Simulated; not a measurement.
Cost and result for the atomization energy of `B[SiH2]CBr` (10 atoms, 9 bonds).

Cartesian coordinates in Å:
```
B 1.559 1.128 -0.145
Si -0.348 0.504 -0.283
C -0.617 -1.236 0.389
Br -2.483 -1.762 0.216
H 2.444 0.463 0.308
H 1.842 2.223 -0.535
H -1.225 1.444 0.471
H -0.763 0.529 -1.714
H -0.035 -1.981 -0.153
H -0.373 -1.311 1.448
```

The species carries charge 0 and has multiplicity 1. Correlated methods include outer-core shells of Br, which these sets cover unevenly. Scalar relativity is left out up to krypton. The structure was optimised at the PBE0-D4/def2-TZVP level. It is one conformer, not always the lowest. Program: an electronic-structure code. All runs use 4 threads of an Arm Neoverse V2 on a shared host. Times are those of one run each, without the atoms' runs, and a repeat can differ threefold. Electronic energies, without spin–orbit coupling; frozen cores. CCSD(T)/CBS adds CCSD(T) − MP2 in def2-TZVPP to the MP2 limit, and its time is that of the two runs behind it. T1 = 0.010. With those shells the extrapolation isn't a true limit. B3LYP takes the VWN-RPA correlation (the form of Gaussian; ORCA's B3LYP/G).

CCSD(T)/CBS is a level of theory with its own doubt, some kJ/mol a heavy atom from the limit and from the frozen cores, so smaller differences don't rank the functionals.

| level | functions | wall time | atomization (kcal/mol) | difference from CCSD(T)/CBS | per bond |
| --- | --- | --- | --- | --- | --- |
| PBE-D4/def2-TZVPP (with forces) | 236 | 1.9 s | 762.6 | 5.2 | 0.6 |
| PBE0-D4/def2-TZVPP | 236 | 3.2 s | 757.8 | 0.4 | 0.0 |
| r2SCAN-D4/def2-TZVPP (with forces) | 236 | 4.7 s | 760.9 | 3.5 | 0.4 |
| B3LYP-D4/def2-TZVPP (with forces) | 236 | 4.8 s | 757.8 | 0.4 | 0.0 |
| B2PLYP/def2-TZVPP | 236 | 6 s | 748.5 | -8.9 | -1.0 |
| ωB97X-V/def2-TZVPP | 236 | 8 s | 761.2 | 3.8 | 0.4 |
| ωB97M-V/def2-TZVPP (with forces) | 236 | 12 s | 758.1 | 0.7 | 0.1 |
| MP2/def2-QZVPP | 453 | 22 s | 753.9 | -3.5 | -0.4 |
| CCSD(T)/def2-TZVPP | 236 | 2.3 min | 739.3 | -18.1 | -2.0 |
| CCSD(T)/CBS(def2) | – | 2.7 min | 757.4 | 0.0 | 0.0 |

From PBE to PBE0 (25 % exact exchange), in def2-TZVPP and without D4, the atomization energy moves by −4.1 kcal/mol: exact exchange takes away binding that semilocal exchange gives to molecules. In def2-TZVPP, CCSD(T) changes the Hartree–Fock value by +161.2 kcal/mol (the triples alone add +8.5 kcal/mol) and MP2 changes it by +165.2 kcal/mol; breaking electron pairs costs correlation energy, which Hartree–Fock lacks. The D4 term adds +7.9 kcal/mol with B3LYP and +4.1 kcal/mol with PBE0; it sums over pairs of atoms, weighted by their polarisabilities, and B3LYP, whose exchange is more repulsive, gets the larger term.
